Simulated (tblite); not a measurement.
Computed values, GFN2-xTB/tblite, gas phase, harmonic and unscaled. Against measured fundamentals such values can be off by several per cent, at times by over 20. Modes of hydrogen on silicon can be 10 to 20 % off. One conformer each. Open shells enter through the occupations alone, without spin polarisation, and single modes of such species can be off by tens of per cent. Thermal functions are those of the rigid rotor and harmonic oscillator, without mixing of conformers.

Question: Order these by their heat capacity Cp at 500 K, highest first (J/(mol K)).
A. `C1=CNN=N1`
B. `F[Si@H]1O[C@@H](OC=O)[SiH2]O1`
C. `C[SiH2]COC1CC1`
D. `O=C=C(C=O)C[SiH2]Cl`
E. `C[C@@H](O)[C@H]1CC[SiH2]1`
F. `C[C]1C=NOC1` [radical]
G. `C[Si]1(C)CCCO1`

Answer: C (233.8), E (231.1), G (225.4), B (216.6), D (192.7), F (144.5), A (98.3).

```
                       SMILES  atoms  mass (u)  symmetry number  modes under 300 cm⁻¹  ZPE (kJ/mol)  S translation (J/(mol K))  S rotation  S vibration  S spin      S     Cp
               C[SiH2]COC1CC1     19    116.07                1                     7         405.1                      178.9       126.6        207.2     0.0  512.7  233.8
    C[C@@H](O)[C@H]1CC[SiH2]1     19    116.07                1                     5         412.3                      178.9       124.9        183.1     0.0  486.9  231.1
               C[Si]1(C)CCCO1     19    116.07                1                     8         424.1                      178.9       123.7        192.3     0.0  494.9  225.4
O=CO[C@@H]1O[Si@H](F)O[SiH2]1     14    167.97                1                     6         207.0                      183.5       130.5        187.6     0.0  501.7  216.6
          O=C=C(C=O)C[SiH2]Cl     13    147.97                1                     6         207.0                      181.9       131.8        181.5     0.0  495.2  192.7
                  C[C]1C=NOC1     12     84.04                1                     2         244.0                      174.9       115.0         88.8     5.8  384.4  144.5
                   c1c[nH]nn1      8     69.03                1                     0         150.4                      172.4       106.6         32.4     0.0  311.4   98.3
```

Entropies and Cp are for 500 K and 1 bar.

Run times: 6 of the runs behind this (GFN2-xTB harmonic vibrations; inputs of 12 to 19 atoms) needed 0.19 to 1.1 s of wall time each (median 0.76 s), on one thread of various Arm Neoverse processors. The hosts were shared, so the times are rough.
